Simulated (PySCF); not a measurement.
C$_{4}$H$_{12}$F$_{2}$In$_{2}$, singlet, at a GFN2-xTB geometry (such geometries of metal compounds can be far from the true shape) (all electrons, no relativity); PySCF with CAMB3LYP/STO-3G.

Here is a job for PySCF.
```python
from pyscf import gto, scf, dft

mol = gto.M(
    atom='''
In    1.79035788    0.02237024    0.00445759
In   -1.79104064   -0.02226918   -0.00484948
F    -0.02193029    1.43187492   -0.00111570
C     2.17217917    0.03597530    2.19858615
H     1.95626917   -0.96025016    2.57440356
H     1.48250899    0.76045410    2.62248866
H     3.20046094    0.31195109    2.41309756
C     2.17228352    0.01943389   -2.18983327
H     1.94302895   -0.97601828   -2.55982747
H     3.20421780    0.28028559   -2.40597769
H     1.49241008    0.75052734   -2.61828776
F     0.02157784   -1.43220082    0.00920110
C    -2.18397956   -0.02045152    2.18739551
H    -3.20134597   -0.33560686    2.40053689
H    -2.01096435    0.98841742    2.55161055
H    -1.46755351   -0.71068089    2.62405194
C    -2.15680620   -0.03527045   -2.20189864
H    -1.45667753   -0.75230007   -2.62148869
H    -1.94713002    0.96368677   -2.57416410
H    -3.18065827   -0.32060784   -2.42550740
''',
    basis='sto-3g',
    verbose=4,
)

mf = dft.RKS(mol)
mf.xc = 'camb3lyp'
mf.kernel()
```

Output, abridged:

```
PySCF version 2.14.0

[INPUT] verbose = 4
[INPUT] num. atoms = 20
[INPUT] num. electrons = 152
[INPUT] charge = 0
[INPUT] spin (= nelec alpha-beta = 2S) = 0
[INPUT] symmetry False subgroup None
[INPUT] Mole.unit = angstrom
[INPUT] Symbol           X                Y                Z      unit          X                Y                Z       unit  Magmom
[INPUT]  1 In     1.790357880000   0.022370240000   0.004457590000 AA    3.383286058157   0.042273626941   0.008423624276 Bohr   0.0
[INPUT]  2 In    -1.791040640000  -0.022269180000  -0.004849480000 AA   -3.384576287566  -0.042082651219  -0.009164189047 Bohr   0.0
[INPUT]  3 F     -0.021930290000   1.431874920000  -0.001115700000 AA   -0.041442241932   2.705851443434  -0.002108367437 Bohr   0.0
[INPUT]  4 C      2.172179170000   0.035975300000   2.198586150000 AA    4.104823724785   0.067983464249   4.154725684762 Bohr   0.0
[INPUT]  5 H      1.956269170000  -0.960250160000   2.574403560000 AA    3.696812957230  -1.814609813470   4.864917662505 Bohr   0.0
[INPUT]  6 H      1.482508990000   0.760454100000   2.622488660000 AA    2.801535968306   1.437049979303   4.955785332178 Bohr   0.0
[INPUT]  7 H      3.200460940000   0.311951090000   2.413097560000 AA    6.047994648968   0.589502124360   4.560093500256 Bohr   0.0
[INPUT]  8 C      2.172283520000   0.019433890000  -2.189833270000 AA    4.105020917706   0.036724729635  -4.138185138761 Bohr   0.0
[INPUT]  9 H      1.943028950000  -0.976018280000  -2.559827470000 AA    3.671792567601  -1.844407241769  -4.837372844438 Bohr   0.0
[INPUT] 10 H      3.204217800000   0.280285590000  -2.405977690000 AA    6.055094085456   0.529663001762  -4.546638895914 Bohr   0.0
[INPUT] 11 H      1.492410080000   0.750527340000  -2.618287760000 AA    2.820246316740   1.418291121598  -4.947846781701 Bohr   0.0
[INPUT] 12 F      0.021577840000  -1.432200820000   0.009201100000 AA    0.040776207960  -2.706467305178   0.017387559045 Bohr   0.0
[INPUT] 13 C     -2.183979560000  -0.020451520000   2.187395510000 AA   -4.127123230048  -0.038647771631   4.133578440003 Bohr   0.0
[INPUT] 14 H     -3.201345970000  -0.335606860000   2.400536890000 AA   -6.049667113280  -0.634205050925   4.536357274015 Bohr   0.0
[INPUT] 15 H     -2.010964350000   0.988417420000   2.551610550000 AA   -3.800171867764   1.867838220549   4.821845116051 Bohr   0.0
[INPUT] 16 H     -1.467553510000  -0.710680890000   2.624051940000 AA   -2.773274207044  -1.342992244062   4.958739503234 Bohr   0.0
[INPUT] 17 C     -2.156806200000  -0.035270450000  -2.201898640000 AA   -4.075773021764  -0.066651490790  -4.160985383652 Bohr   0.0
[INPUT] 18 H     -1.456677530000  -0.752300070000  -2.621488690000 AA   -2.752721583508  -1.421641095791  -4.953895662745 Bohr   0.0
[INPUT] 19 H     -1.947130020000   0.963686770000  -2.574164100000 AA   -3.679542466719   1.821104065167  -4.864465148688 Bohr   0.0
[INPUT] 20 H     -3.180658270000  -0.320607840000  -2.425507400000 AA   -6.010573026133  -0.605861010988  -4.583544699106 Bohr   0.0

nuclear repulsion = 1559.5454645627
number of shells = 52
number of NR pGTOs = 288
number of NR cGTOs = 96
basis = sto-3g
ecp = {}

******** <class 'pyscf.dft.rks.RKS'> ********
method = RKS
initial guess = minao
damping factor = 0
level_shift factor = 0
DIIS = <class 'pyscf.scf.diis.CDIIS'>
diis_start_cycle = 1
diis_space = 8
diis_damp = 0
SCF conv_tol = 1e-09
SCF conv_tol_grad = None
SCF max_cycles = 50
direct_scf = True
direct_scf_tol = 1e-13
XC library pyscf.dft.libxc version 7.1.2
    S. Lehtola, C. Steigemann, M. J. T. Oliveira, and M. A. L. Marques,  SoftwareX 7, 1–5 (2018)
XC functionals = camb3lyp
    T. Yanai, D. P. Tew, and N. C. Handy,  Chem. Phys. Lett. 393, 51 (2004)
radial grids:
    Treutler-Ahlrichs [JCP 102, 346 (1995); DOI:10.1063/1.469408] (M4) radial grids

becke partition: Becke, JCP 88, 2547 (1988); DOI:10.1063/1.454033
pruning grids: <function nwchem_prune>
grids dens level: 3
symmetrized grids: False
atomic radii adjust function: <function treutler_atomic_radii_adjust>
small_rho_cutoff = 0
Set gradient conv threshold to 3.16228e-05
Initial guess from minao.
tot grids = 246440
init E= -11693.8491967258
  HOMO = -0.721001499288048  LUMO = -0.510594770812028  gap/eV = 5.72546
cycle= 1 E= -11724.1174309646  delta_E= -30.3  |g|= 0.883  |ddm|= 4.92
  HOMO = 0.118722932469391  LUMO = 0.239186906073629  gap/eV = 3.27799
cycle= 2 E= -11724.3421664063  delta_E= -0.225  |g|= 0.783  |ddm|= 2.86
  HOMO = -0.166418348086532  LUMO = 0.201975828324191  gap/eV = 10.02452
cycle= 3 E= -11724.5605363552  delta_E= -0.218  |g|= 0.148  |ddm|= 1.36
  HOMO = -0.203863695400335  LUMO = 0.164716597947198  gap/eV = 10.02958
cycle= 4 E= -11724.5705334787  delta_E= -0.01  |g|= 0.0192  |ddm|= 0.289
  HOMO = -0.208572453758306  LUMO = 0.16591387223006  gap/eV = 10.19029
cycle= 5 E= -11724.5707349397  delta_E= -0.000201  |g|= 0.0018  |ddm|= 0.0449
  HOMO = -0.207898712870635  LUMO = 0.166129512182242  gap/eV = 10.17783
cycle= 6 E= -11724.5707375491  delta_E= -2.61e-06  |g|= 0.000272  |ddm|= 0.00568
  HOMO = -0.207859586393783  LUMO = 0.166135816212417  gap/eV = 10.17693
cycle= 7 E= -11724.5707376061  delta_E= -5.7e-08  |g|= 0.000184  |ddm|= 0.00107
  HOMO = -0.207857738629039  LUMO = 0.166135579903231  gap/eV = 10.17688
cycle= 8 E= -11724.5707376201  delta_E= -1.4e-08  |g|= 2.5e-05  |ddm|= 0.000328
  HOMO = -0.207859059097476  LUMO = 0.166135316640417  gap/eV = 10.17691
cycle= 9 E= -11724.5707376204  delta_E= -2.66e-10  |g|= 1.32e-05  |ddm|= 6.49e-05
  HOMO = -0.207859562554518  LUMO = 0.166135204292947  gap/eV = 10.17692
Extra cycle  E= -11724.5707376203  delta_E= 7.28e-12  |g|= 1.29e-05  |ddm|= 4e-05
converged SCF energy = -11724.5707376203
```
